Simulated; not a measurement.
Results of a calculation; reference values are marked as such.
Orbital eigenvalues (eV) of neutral rutherfordium, [Rn] 5f14 6d2 7s2, at several levels of relativity; Dirac values are averaged over j with weights 2j + 1. Spin-unpolarised spherical Kohn-Sham, PBEsol, point nucleus unless stated (finite: rms radius 5.9532 fm), a radial shooting solver on a logarithmic mesh with Libxc functionals. A level marked "c x" has the speed of light scaled by that factor and shares open shells by 2j + 1; other Dirac levels either fill j = l - 1/2 first or share by 2j + 1.

shell	non-rel.	Dirac, 2j+1 shares	Dirac, low j first	Dirac, 2j+1 shares, finite nucleus	change of magnitude, last against first (%)
4s	-1618.3	-2207.1	-2206.5	-2198.3	+35.84
4p	-1459.5	-1679.4	-1678.8	-1679.3	+15.06
4d	-1161.4	-1151.4	-1150.8	-1151.8	-0.83
4f	-742.90	-682.18	-681.60	-682.46	-8.14
5s	-359.50	-522.73	-522.15	-520.24	+44.71
5p	-293.12	-348.77	-348.18	-348.77	+18.99
5d	-174.18	-168.25	-167.66	-168.36	-3.34
6s	-48.802	-77.079	-76.497	-76.591	+56.94
6p	-30.071	-35.860	-35.332	-35.881	+19.32
5f	-29.699	-17.013	-16.434	-17.078	-42.49
6d	-4.3586	-2.2092	-1.9125	-2.2294	-48.85
7s	-4.0415	-5.9076	-5.6858	-5.8725	+45.30

Run times: 4 timed runs behind this took 0.21 to 0.35 s of wall time each, on one thread (processor not recorded).
